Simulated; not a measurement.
Species: Rn2+. Configuration: [Hg] 6p4. Method: Dirac Kohn-Sham, PBE, spin-unpolarised, spherical densities, finite nucleus; open shells fill j = l - 1/2 first; Fermi nuclear charge, rms radius 5.6915 fm; computed with a radial shooting solver on a logarithmic mesh with Libxc functionals.

Radial electron density D(r) = 4 pi r^2 rho(r):

```
   r/bohr * D(r) (the largest magnitude, 164, reaches the edge; | marks zero)
0.0009173 |    *
 0.001243 |      *
 0.001671 |          *
 0.002265 |               *
 0.003046 |                     *
 0.004128 |                            *
 0.005549 |                                   *
 0.007521 |                                         *
  0.01011 |                                          *
   0.0137 |                                        *
  0.01842 |                                     *
  0.02497 |                                       *
  0.03357 |                                                *
   0.0455 |                                                      *
  0.06117 |                                                 *
   0.0829 |                                           *
   0.1115 |                                                 *
   0.1511 |                                                *
   0.2031 |                                *
   0.2752 |                                 *
   0.3701 |                                 *
   0.5015 |                  *
   0.6743 |          *
   0.9139 |        *
    1.229 |    *
    1.665 | *
    2.239 |*
    3.034 *
    4.079 *
    5.529 *
    7.433 *
```

D(r) has 4 maxima, at r = 0.00995, 0.0462, 0.129, 0.326 bohr, and minima at 0.0200, 0.0822, 0.233 bohr, inside which lie 2.05, 11.00, 30.17 electrons.

Cost: the run behind this took 0.18 s of wall time on one thread (processor not recorded).
